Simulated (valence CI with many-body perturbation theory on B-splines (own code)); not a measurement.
# Nd20+: what the settings do

Calculated by valence CI with perturbative core correlation (CI+MBPT): four valence electrons over a frozen Dirac-Fock core [Kr], a basis of 6 s, 6 p, 5 d, 5 f, 1 g functions for each j, with the one-electron correlation potential Σ1, the two-electron term Σ2, the three-electron term Σ3, Breit, model QED; selected CI, second order for the rest, scaled by the run's own slope (own B-spline code, finite nucleus).

No measured spectrum was set against this ion. As an estimate, terms of the open shell hold to 2 to 4 % of their energy, and close levels can change places. Only levels of the ground parity were solved; by the run's estimate the other parity begins above the list, which can be wrong where configurations are misplaced.

The reference run has the lowest level (4d3/2^4) J=0 and an ionisation energy of 602.971 eV. Its largest variational space holds 9823 state functions.

Levels are named by their leading jj configuration (3d3/2^4 stands for four electrons in 3d with j = 3/2), which in mixed levels can hold well under half, so a name can repeat and another be missing. Letters in brackets count levels of one name in rising energy.

Changed runs:
A. scale of Σ1 1 → 0; scale of Σ2 1 → 0; three-electron term on → off; factor on the speed of light 1 → 100; QED terms on → off
B. box radius (bohr) 7.1109 → 4.38
C. size limit of the variational space 10000 → 6000; highest l in the core sums 6 → 4
D. start configuration 4d4 → 5d4 (bad on purpose)

Excitation energies of the reference run in cm⁻¹, and shifts in cm⁻¹:

| Level | Reference | A | B | C |
| --- | --- | --- | --- | --- |
| (4d3/2^3 4d5/2) J=1 | 23158 | -23157 | -0.1 | +87 |
| (4d3/2^3 4d5/2) J=2 | 38745 | -38744 | -0.1 | +109 |
| (4d3/2^3 4d5/2) J=3 | 48123 | -48120 | 0 | +104 |
| (4d3/2^3 4d5/2) J=4 | 49521 | -49516 | +0.1 | +113 |
| (4d3/2^2 4d5/2^2) J=0 | 70631 |  | +0.1 | +2.7 |
| (4d3/2^2 4d5/2^2) J=4 [a] | 73839 | -29353 | +0.1 | +201 |
| (4d3/2^2 4d5/2^2) J=3 [a] | 82076 |  | +0.3 | +112 |
| (4d3/2^2 4d5/2^2) J=2 [a] | 84035 |  | +0.4 | -7.3 |
| (4d3/2^2 4d5/2^2) J=5 | 88866 | -44379 | +0.3 | +256 |
| (4d3/2^2 4d5/2^2) J=1 | 92298 | -46952 | +0.3 | -28 |
| (4d3/2^2 4d5/2^2) J=6 | 95528 | -51040 | +0.4 | +318 |
| (4d3/2^2 4d5/2^2) J=4 [b] | 103252 |  | +0.3 | +141 |
| Ionisation energy (eV) | 602.971 | -3.173 | +0.00091 | +0.134 |

A blank means that the level has no clear partner in that run.

Run D: It gave no result: the start configuration must fill the lowest shells above the core. The program said: "5d is not the lowest shell of its kind above the core".

Cost: 4 of the runs behind this took 33 to 42 s of wall time each, on one thread of Arm Neoverse V1. The hosts were shared, so the times are rough.
